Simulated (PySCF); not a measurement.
How do the members of this family differ from one of them?

PySCF, CAM-B3LYP/def2-SVPD, density fitting, gas phase; each molecule at its own PBE0-D3(BJ)/def2-SVP geometry, one conformer. Singlet excitations by full TDDFT with frozen cores and triplets by Tamm–Dancoff TDDFT. 

Reference: `[NH3]->[Ga]([Cl])([Cl])[Cl]`, with HOMO energy -10.07 eV, LUMO energy -0.40 eV, lowest singlet excitation 6.72 eV, lowest triplet excitation 6.40 eV, mean polarisability 78.9 au and dipole moment 6.16 D.

Changes against it:

```json
{"molecule": "C[O](C)->[Ga]([Cl])([Cl])[Cl]", "change": "donor: NH3 to OMe2", "Δ HOMO energy (eV)": "-0.07", "Δ LUMO energy (eV)": "+0.37", "Δ lowest singlet excitation (eV)": "+0.02", "Δ lowest triplet excitation (eV)": "-0.02", "Δ mean polarisability (au)": "+17.7", "Δ dipole moment (D)": "-0.44"}
{"molecule": "CC(C)=[O]->[Ga]([Cl])([Cl])[Cl]", "change": "donor: NH3 to OCMe2", "Δ HOMO energy (eV)": "+0.14", "Δ LUMO energy (eV)": "-0.96", "Δ lowest singlet excitation (eV)": "-1.66", "Δ lowest triplet excitation (eV)": "-1.80", "Δ mean polarisability (au)": "+28.3", "Δ dipole moment (D)": "+1.80"}
{"molecule": "[Cl][Ga]([Cl])([Cl])<-[AsH3]", "change": "donor: NH3 to AsH3", "Δ HOMO energy (eV)": "0.00", "Δ LUMO energy (eV)": "-0.12", "Δ lowest singlet excitation (eV)": "-0.22", "Δ lowest triplet excitation (eV)": "-0.37", "Δ mean polarisability (au)": "+23.2", "Δ dipole moment (D)": "-0.47"}
```

Rows whose labels were lost:

| row | Δ HOMO energy (eV) | Δ LUMO energy (eV) | Δ lowest singlet excitation (eV) | Δ lowest triplet excitation (eV) | Δ mean polarisability (au) | Δ dipole moment (D) |
| --- | --- | --- | --- | --- | --- | --- |
| P | -0.48 | -1.23 | -0.55 | -0.58 | +1.5 | -3.18 |
| Q | +0.96 | -0.27 | -1.63 | -1.75 | +54.9 | +0.77 |

Task: Which row belongs to which of `[O+]#[C-]->[Ga]([Cl])([Cl])[Cl]` (donor: NH3 to CO) and `C[Te](C)->[Ga]([Cl])([Cl])[Cl]` (donor: NH3 to TeMe2)?

Result: P = `[O+]#[C-]->[Ga]([Cl])([Cl])[Cl]` and Q = `C[Te](C)->[Ga]([Cl])([Cl])[Cl]`. P and Q are told apart most clearly by the mean polarisability (+1.5 against +54.9 au).

Task: Which row has the smallest HOMO–LUMO gap and which the largest, and does the HOMO or the LUMO shift more there?

Result: Smallest, counted from the reference: Q, -1.23 eV (HOMO +0.96, LUMO -0.27), the larger shift being that of the HOMO. Largest: `C[O](C)->[Ga]([Cl])([Cl])[Cl]`, +0.44 eV (HOMO -0.07, LUMO +0.37), the larger shift being that of the LUMO.

Cost: 6 timed runs behind this (TDDFT CAM-B3LYP/def2-SVPD; inputs of 6 to 14 atoms) took 37 s to 9 min of wall time each (median 3.3 min), on one thread of Arm Neoverse V1 or Intel Xeon Platinum 8259CL. The hosts were shared, so the times are rough.
